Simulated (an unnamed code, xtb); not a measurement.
**Two structures of CH8BNSi3**

We compare X, a singlet given by its coordinates, with Y, `B[Si]([SiH3])([SiH3])C#N`, a singlet. Both are isolated molecules in the gas phase, relaxed with PBE-D3(BJ)/def2-SVP; the shapes shown needn't be the lowest conformers.

X (Å):

```yaml
atoms:
  - { symbol: C, position_ang: [0.4931, 1.5091, -0.8234] }
  - { symbol: B, position_ang: [0.2042, 0.4659, 2.3192] }
  - { symbol: N, position_ang: [1.1968, 1.6140, -1.7591] }
  - { symbol: Si, position_ang: [-0.5796, 1.3148, 0.6696] }
  - { symbol: Si, position_ang: [-1.0478, -0.9116, 0.9472] }
  - { symbol: Si, position_ang: [0.1864, -2.4956, -0.2656] }
  - { symbol: H, position_ang: [-0.3740, 0.8017, 3.3380] }
  - { symbol: H, position_ang: [1.4117, 0.3153, 2.3038] }
  - { symbol: H, position_ang: [-1.7188, 2.2778, 0.6621] }
  - { symbol: H, position_ang: [-0.1213, -0.8714, 2.3387] }
  - { symbol: H, position_ang: [-2.3256, -1.3388, 1.6107] }
  - { symbol: H, position_ang: [-0.5927, -2.8313, -1.5056] }
  - { symbol: H, position_ang: [1.4930, -1.8495, -0.6224] }
  - { symbol: H, position_ang: [0.4144, -3.7390, 0.5482] }
```

Close contacts (Å): C1–N3 1.18, C1–Si4 1.85, B2–Si4 2.01, B2–Si5 2.31, Si4–Si5 2.29, Si5–Si6 2.35, B2–H7 1.22, B2–H8 1.22, B2–H10 1.38, Si4–H9 1.49, Si5–H10 1.67, Si5–H11 1.50, Si6–H12 1.50, Si6–H13 1.50, Si6–H14 1.50.

Y (Å):

```yaml
atoms:
  - { symbol: C, position_ang: [0.6425, -3.0697, 0.6880] }
  - { symbol: B, position_ang: [-0.7103, -0.3827, 1.9255] }
  - { symbol: N, position_ang: [1.0400, -4.1573, 0.8890] }
  - { symbol: Si, position_ang: [0.0183, -1.3465, 0.3438] }
  - { symbol: Si, position_ang: [1.8086, -0.1450, -0.6279] }
  - { symbol: Si, position_ang: [-1.6109, -1.5297, -1.3606] }
  - { symbol: H, position_ang: [-0.7502, -0.8705, 3.0357] }
  - { symbol: H, position_ang: [-1.1292, 0.7454, 1.7497] }
  - { symbol: H, position_ang: [2.2967, -0.8951, -1.8357] }
  - { symbol: H, position_ang: [2.9332, 0.0289, 0.3536] }
  - { symbol: H, position_ang: [1.2848, 1.2028, -1.0425] }
  - { symbol: H, position_ang: [-2.8059, -2.3032, -0.8788] }
  - { symbol: H, position_ang: [-0.9979, -2.2231, -2.5452] }
  - { symbol: H, position_ang: [-2.0299, -0.1373, -1.7460] }
```

Q: Estimate E(Y) − E(X) at the level CCSD(T)/def2-SVP + ΔMP2/def2-TZVPP.

A: Too close to call at this level: CCSD(T)/def2-SVP + ΔMP2/def2-TZVPP gives E(Y) − E(X) = −7.83 kJ/mol.

How the difference moves with the method:

```
                             level             geometry  E(Y) − E(X) (kJ/mol)  departure from the last row (kJ/mol)  job, with rough time for the two
               PBE-D3(BJ)/def2-SVP  PBE-D3(BJ)/def2-SVP                  +21.56                                +29.39             optimisation, 2.1 min
                       HF/def2-SVP  PBE-D3(BJ)/def2-SVP                  −76.16                                −68.32           part of the CCSD(T) run
                      MP2/def2-SVP  PBE-D3(BJ)/def2-SVP                   −6.24                                 +1.59           part of the CCSD(T) run
                  CCSD(T)/def2-SVP  PBE-D3(BJ)/def2-SVP                  −12.85                                 −5.01                      single point
CCSD(T)/def2-SVP + ΔMP2/def2-TZVPP  PBE-D3(BJ)/def2-SVP                   −7.83                                                      single point, 44 s
```

PBE-D3(BJ)/def2-SVP puts the two in the other order. The largest departure from CCSD(T)/def2-SVP + ΔMP2/def2-TZVPP is that of HF/def2-SVP, 68.32 kJ/mol. Levels run at GFN2-xTB geometries aren't shown. The last row adds to CCSD(T) the change of the MP2 difference between the two basis sets, here +5.01 kJ/mol.

With thermal terms from frequencies at re-optimised GFN2-xTB minima (ideal gas, soft modes damped towards free rotors, one conformer each, 298.15 K, 1 atm): the zero-point term adds +0.92 kJ/mol; ΔH is −6.35 and ΔG −7.07 kJ/mol.

The correlated steps freeze 18 core orbitals. Run with the unnamed code, xtb 6.7.1; the last row on 2 threads of Intel(R) Xeon(R) 6975P-C (Granite Rapids) on a shared host.

Wall time of the runs with 14 atoms in the input: unnamed code (10 runs), 0.24 s to 1.8 min each. They ran on 2 threads of Intel Xeon 6975P-C (Granite Rapids). The machines were shared, so the times are rough. The unnamed code was a development build.
